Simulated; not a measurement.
Species: Np2+. Configuration: [Rn] 5f5. Method: scalar-relativistic Kohn-Sham, PBE, spin-polarised, spherical densities, point nucleus; open shells are filled with parallel spins first (spin-orbit coupling, left out, can overturn this in heavy ions); computed with a radial shooting solver on a logarithmic mesh with Libxc functionals.

Normalised radial functions P(r) = r R(r), r in bohr:

r           6s up  6p down    5f up
0.001518   0.0879   0.0042   0.0000
0.002041   0.1024   0.0067   0.0000
0.002745   0.1162   0.0107   0.0000
0.003661   0.1270   0.0166   0.0000
0.004922   0.1318   0.0260   0.0000
0.006617   0.1253   0.0399   0.0000
0.008897   0.1012   0.0598   0.0001
0.01196    0.0540   0.0862   0.0002
0.01595   -0.0156   0.1164   0.0007
0.02145   -0.1021   0.1457   0.0018
0.02884   -0.1767   0.1588   0.0049
0.03877   -0.1926   0.1335   0.0127
0.05213   -0.1038   0.0496   0.0309
0.07008    0.0838  -0.0848   0.0694
0.09347    0.2535  -0.2005   0.1378
0.1257     0.2279  -0.1897   0.2450
0.169     -0.0693   0.0126   0.3662
0.2272    -0.3667   0.2623   0.4319
0.3054    -0.2344   0.2560   0.3450
0.4106     0.2953  -0.1015   0.0558
0.5477     0.5576  -0.4349  -0.3508
0.7363     0.0953  -0.2991  -0.7216
0.99      -0.6829   0.2808  -0.8809
1.331     -1.0091   0.7829  -0.8105
1.789     -0.7485   0.8472  -0.6084
2.406     -0.3294   0.5650  -0.3818
3.209     -0.0879   0.2519  -0.2024
4.314     -0.0120   0.0677  -0.0838
5.8       -0.0007   0.0096  -0.0243

6s up: eigenvalue -61.291 eV, 5 radial nodes at r = 0.0151, 0.0621, 0.160, 0.352, 0.763 bohr, <r> = 1.45 bohr, 90 % of the charge inside 2.05 bohr. 6p down: eigenvalue -33.565 eV, 4 radial nodes at r = 0.0586, 0.167, 0.383, 0.869 bohr, <r> = 1.82 bohr, 90 % of the charge inside 2.63 bohr. 5f up: eigenvalue -15.250 eV, 1 radial node at r = 0.429 bohr, <r> = 1.44 bohr, 90 % of the charge inside 2.35 bohr.

Cost: the calculation behind this needed 0.41 s on one thread (processor not recorded).
